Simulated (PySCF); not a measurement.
## Spinor energies of Rn(55+) (radon, charge +55)

Start: [Ar] 3d10 4s2 4p1; 4p1/2 filled at m_j = +1/2. Calculated with PySCF 2.14 in an uncontracted even-tempered set (16 s from 8.9 bohr⁻², ratio 2.8; 13 p from 12 bohr⁻², ratio 2.8; 8 d from 21 bohr⁻², ratio 2.8; 4 f from 47 bohr⁻², ratio 3): generalised Hartree-Fock with the X2C-1e Hamiltonian and a Gaussian nucleus; one run each with spin-orbit coupling (SO) switched off, then screened by Boettger's factors.

```tsv
spinor shell	electrons	ε, spin-free (eV)	ε, screened SO (eV)	weight of nominal j (screened SO)	rms radius, screened SO (bohr)
1s1/2	2	-102169.8	-102116.0	1.000	0.0169
2s1/2	2	-21321.2	-21303.1	1.000	0.0682
2p1/2	2	-18588.4	-20602.0	1.000	0.0574
2p3/2	4	-18588.4	-17833.5	1.000	0.0662
3s1/2	2	-7496.4	-7489.6	1.000	0.172
3p1/2	2	-6704.6	-7183.6	1.000	0.163
3p3/2	4	-6704.6	-6518.7	1.000	0.179
3d3/2	4	-5965.2	-6046.0	1.000	0.155
4s1/2	2	-3609.8	-3607.8	1.000	0.356
4p1/2	1	-3346.3	-3503.7	1.000	0.342
```

(1) Where does 3d5/2 lie, and what is the 3d spin-orbit splitting (screened SO)?

| quantity | spin-free | screened SO |
| --- | --- | --- |
| E (hartree) | -21140.65752 | -21196.71902 |
| M_J | 1/2 | 1/2 |
| ⟨J²⟩ | 1.126 | 0.751 |
| ⟨L²⟩ | 2.002 | 2.103 |
| ⟨S²⟩ | 0.751 | 0.852 |

Each row is a mean over spinors that exchange with the open shell spreads, by up to 8.894 eV (3p1/2).

Breit and QED terms are absent; they matter most for the inner s and p1/2 levels.

Densities and radii are taken from the X2C orbitals without a picture-change correction, which distorts them close to the nucleus.

Without spin-orbit coupling the j labels of p, d and f shells carry no meaning; the spin-free column gives the mean over the occupied spinors of each nl shell, and its ⟨J²⟩ belongs to a mixture of degenerate components.

Results:

(1) At -5905.6 eV, 140.39 eV above 3d3/2.
